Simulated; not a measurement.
The numbers below are computed, except where a source is named.
Species: neutral fermium. Configuration: [Rn] 5f12 7s2. Code: a radial shooting solver on a logarithmic mesh with Libxc functionals. Model: scalar-relativistic Kohn-Sham, PBEsol, spin-unpolarised, spherical densities, point nucleus; hard spherical wall at 3.5 bohr.

Normalised radial functions P(r) = r R(r), r in bohr:

r	5p	6s	7p
0.0006653	0.0042	0.0710	0.0014
0.0007684	0.0053	0.0772	0.0018
0.0008803	0.0065	0.0835	0.0022
0.001017	0.0082	0.0904	0.0028
0.001165	0.0101	0.0972	0.0034
0.001345	0.0126	0.1046	0.0043
0.001541	0.0156	0.1117	0.0053
0.00178	0.0195	0.1191	0.0066
0.002056	0.0243	0.1264	0.0083
0.002355	0.0300	0.1327	0.0102
0.00272	0.0373	0.1387	0.0127
0.003116	0.0459	0.1432	0.0156
0.003599	0.0569	0.1465	0.0194
0.004123	0.0696	0.1475	0.0237
0.004761	0.0858	0.1459	0.0292
0.005455	0.1041	0.1413	0.0354
0.0063	0.1271	0.1322	0.0433
0.007276	0.1543	0.1182	0.0525
0.008335	0.1841	0.0999	0.0626
0.009626	0.2198	0.0745	0.0748
0.01103	0.2573	0.0447	0.0875
0.01274	0.3000	0.0072	0.1021
0.01459	0.3417	-0.0328	0.1162
0.01685	0.3847	-0.0785	0.1308
0.01931	0.4206	-0.1219	0.1429
0.0223	0.4484	-0.1642	0.1523
0.02575	0.4591	-0.1974	0.1558
0.0295	0.4463	-0.2145	0.1512
0.03407	0.4008	-0.2115	0.1354
0.03904	0.3217	-0.1837	0.1082
0.04508	0.1965	-0.1253	0.0653
0.05165	0.0414	-0.0444	0.0123
0.05965	-0.1505	0.0604	-0.0531
0.06834	-0.3378	0.1631	-0.1166
0.07893	-0.5102	0.2541	-0.1745
0.09115	-0.6154	0.3007	-0.2086
0.1044	-0.6158	0.2831	-0.2062
0.1206	-0.4848	0.1886	-0.1583
0.1382	-0.2362	0.0363	-0.0705
0.1596	0.1226	-0.1581	0.0536
0.1828	0.4818	-0.3223	0.1744
0.2111	0.7815	-0.4137	0.2688
0.2419	0.8933	-0.3778	0.2925
0.2794	0.7635	-0.1995	0.2264
0.3226	0.3780	0.0813	0.0719
0.3696	-0.1494	0.3593	-0.1202
0.4269	-0.7467	0.5612	-0.3102
0.4891	-1.2094	0.5840	-0.4135
0.5648	-1.4794	0.3990	-0.3921
0.6471	-1.4915	0.0634	-0.2382
0.7473	-1.2909	-0.3656	0.0298
0.8562	-0.9892	-0.7333	0.3140
0.9888	-0.6544	-0.9925	0.5609
1.142	-0.3781	-1.0778	0.6745
1.308	-0.1981	-1.0121	0.6164
1.511	-0.0864	-0.8381	0.3747
1.731	-0.0341	-0.6324	0.0123
1.999	-0.0107	-0.4229	-0.4289
2.29	-0.0030	-0.2612	-0.7773
2.645	-0.0006	-0.1372	-0.9019
3.031	-0.0001	-0.0589	-0.6496
3.5	0.0000	0.0000	0.0000

5p: eigenvalue -270.23 eV, 3 radial nodes at r = 0.0534, 0.152, 0.357 bohr, <r> = 0.643 bohr, 90 % of the charge inside 0.914 bohr. 6s: eigenvalue -49.494 eV, 5 radial nodes at r = 0.0131, 0.0550, 0.142, 0.310, 0.661 bohr, <r> = 1.26 bohr, 90 % of the charge inside 1.80 bohr. 7p (empty): eigenvalue 36.185 eV, 5 radial nodes at r = 0.0531, 0.150, 0.340, 0.737, 1.74 bohr, <r> = 2.18 bohr, 90 % of the charge inside 2.97 bohr.

Run time: the run behind this took 0.21 s of wall time on one thread (processor not recorded).
